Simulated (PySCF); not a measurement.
# Correlation energy of At+ (astatine, charge +1)

[Xe] 4f14 5d10 6s2 6p4, high-spin 3P determinant. Calculation: PySCF 2.14, in def2-TZVP with the def2 core potential (60 electrons) (6s5p3d2f, 50 functions); a scalar-relativistic core potential. Frozen: 5s2 5p6 5d10; 6 electrons correlated.

MP2 pair energies summed by pair of shells (mhartree):

| pair | energy | share (%) |
| --- | --- | --- |
| 6p-6p | -35.66 | 47.3 |
| 6s-6p | -33.84 | 44.9 |
| 6s-6s | -5.92 | 7.8 |

Total MP2 correlation energy: -75.42 mhartree.

Same-spin part -17.38 and opposite-spin part -58.03 mhartree; SCS-MP2 scales them by 1/3 and 6/5 to -75.43 mhartree.

| level | correlation energy (mhartree) |
| --- | --- |
| CCSD | -90.11 |
| (T) | -2.15 |
| CCSD(T) | -92.26 |

Diagnostics: T1 = 0.0059, D1 = 0.0164, largest double amplitude 0.037.

Spin-orbit coupling is strong in this species (close to jj coupling), so the high-spin LS determinant is a model state, not a physical level.

Cost of the coupled-cluster step: 1.1 s of wall time on 1 thread of Neoverse-V1 (shared host), for 6 correlated electrons.

Iterations:

```
CC2 = 0
CCSD nocc = (np.int64(4), np.int64(2)), nmo = (41, 41)
frozen orbitals [[0, 1, 2, 3, 4, 5, 6, 7, 8], [0, 1, 2, 3, 4, 5, 6, 7, 8]]
max_cycle = 100
direct = 0
conv_tol = 1e-08
conv_tol_normt = 1e-06
diis_space = 8
diis_start_cycle = 0
Init t2, MP2 energy = -0.075415433713652
Init E_corr(UCCSD) = -0.0754154337146449
cycle = 1  E_corr(UCCSD) = -0.0867103259829496  dE = -0.0112948923  norm(t1,t2) = 0.0365124
cycle = 2  E_corr(UCCSD) = -0.0891268946715349  dE = -0.00241656869  norm(t1,t2) = 0.0113749
cycle = 3  E_corr(UCCSD) = -0.0901448186730302  dE = -0.001017924  norm(t1,t2) = 0.0043316
cycle = 4  E_corr(UCCSD) = -0.0901129518748091  dE = 3.18667982e-05  norm(t1,t2) = 0.000533982
cycle = 5  E_corr(UCCSD) = -0.0901147600699629  dE = -1.80819515e-06  norm(t1,t2) = 8.12155e-05
cycle = 6  E_corr(UCCSD) = -0.0901146812217966  dE = 7.88481663e-08  norm(t1,t2) = 1.69375e-05
cycle = 7  E_corr(UCCSD) = -0.0901147483767107  dE = -6.71549141e-08  norm(t1,t2) = 3.77637e-06
cycle = 8  E_corr(UCCSD) = -0.0901147241203905  dE = 2.42563201e-08  norm(t1,t2) = 1.06634e-06
cycle = 9  E_corr(UCCSD) = -0.0901147225135437  dE = 1.60684681e-09  norm(t1,t2) = 1.91899e-07
UCCSD converged
E(UCCSD) = -261.1205740902284  E_corr = -0.09011472251354372
UCCSD(T) correction = -0.00215088162417219
```

Spin-orbit coupling is strong in this species, so the high-spin LS determinant is a model state.
